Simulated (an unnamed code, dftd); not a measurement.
System: BPH3, charge 0, doublet. BPH3 (SMILES B[PH], doublet).
B3LYP-D3(BJ)/def2-TZVP minimum from the unnamed code:
```xyz
5

B      0.0943    -0.3580    -1.2104
H     -0.6078     0.0790    -2.0676
H      0.8731    -1.2208    -1.4761
P     -0.1324     0.1823     0.5783
H      1.2493     0.1979     0.9212
```
Charge 0, spin multiplicity 2.

Quantity: enthalpy of formation at 298 K (by atomisation, with harmonic B3LYP-D3(BJ) thermal terms and the atoms' measured values of the G2/97 table; no spin-orbit terms), in kJ/mol. Radicals and triplets start from unrestricted determinants; spin-orbit coupling is neglected. Correlated methods leave the cores frozen. Rows without X2C or -DK are non-relativistic. CBS(X,Y): correlation extrapolated as X^-3, Hartree-Fock from the larger set. A bracket is a step between two methods taken in the basis named. Functionals run without relativity, which enters their misses. Double hybrids freeze cores in their MP2 part. '+ core + X2C': CCSD(T) terms for core correlation (cc-pwCVTZ, 1s frozen past Ne) and scalar relativity (cc-pVTZ-DK). For partners of very few electrons the exact lower level stands in for a higher one.

```csv
level,program,enthalpy of formation at 298 K (kJ/mol),difference against the last row
CAM-B3LYP-D4/def2-TZVPD,unnamed code + dftd4,194.8,-30.0
B2PLYP-D4/def2-TZVPD,unnamed code + dftd4,225.7,0.9
B2GP-PLYP-D4/def2-TZVPD,unnamed code + dftd4,235.4,10.6
"CCSD/CBS(cc-pV(T+d)Z,cc-pV(Q+d)Z)",unnamed code,245.8,21.0
CCSDT(Q)/cc-pV(D+d)Z,unnamed code,345.9,121.1
"CCSD(T)/CBS(cc-pV(T+d)Z,cc-pV(Q+d)Z) + [CCSDT(Q) - CCSD(T)]/cc-pV(T+d)Z + core + X2C",unnamed code,224.8,0.0
```
